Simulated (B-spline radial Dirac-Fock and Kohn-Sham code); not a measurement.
Level of theory: Dirac-Fock energy differences between relaxed states, corrected for Breit and QED terms; a B-spline atomic structure program. Free neutral atoms.

Q: Order these X-ray lines by photon energy, lowest first.
A. Pb Lα2
B. Ac Lγ4
C. Th Lβ6
D. Tc Kα1
E. Au Lη
F. Ac Lγ2

A: E (10300.2 eV), A (10448.0 eV), C (14963.8 eV), D (18365.5 eV), F (18731.1 eV), B (19676.5 eV).

Values without a named source are computed, but for edge energies of neutral atoms, which are taken from tables.
